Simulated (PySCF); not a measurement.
CH₅ClGeO (SMILES C[O][GeH2][Cl]), singlet, at a GFN2-xTB geometry, atoms displaced at random by about 0.08 Å a coordinate.

PySCF was given this input:
```python
from pyscf import gto, scf, dft

mol = gto.M(
    atom='''
Ge    0.47246501   -0.30524573   -0.36828010
Cl    0.81581249    1.17703288    1.06391062
O    -1.03660277   -0.83493375   -0.23415449
C    -2.26972039   -0.49552716    0.00103735
H     1.32975504   -1.35817127   -0.52457337
H     0.43348702    0.55309788   -1.83856968
H    -2.29282800    0.27912336    0.87762395
H    -2.60751053   -0.01127006   -0.73223204
H    -2.86317437   -1.21120014    0.41967137
''',
    basis='6-31g',
    verbose=4,
)

mf = dft.RKS(mol)
mf.xc = 'b3lyp'
mf.kernel()
g = mf.nuc_grad_method()
grad = g.kernel()
```

Problem. What is the computed number of basis functions (B3LYP/6-31G, gradient in PySCF)?

Solution. 68

Problem. Predict the nuclear repulsion energy from B3LYP/6-31G, gradient.

Solution. 390.7091 Eh

Problem. Predict the total energy from B3LYP/6-31G, gradient.

Solution. -2653.122010 Ha

Problem. Predict the HOMO-LUMO gap from B3LYP/6-31G, gradient.

Solution. 7.45 eV

Problem. What is the computed HOMO energy (B3LYP/6-31G, gradient)?

Solution. -7.67 eV

Problem. Roughly what does it cost on one core?

Solution. around 14 core-seconds (rough).
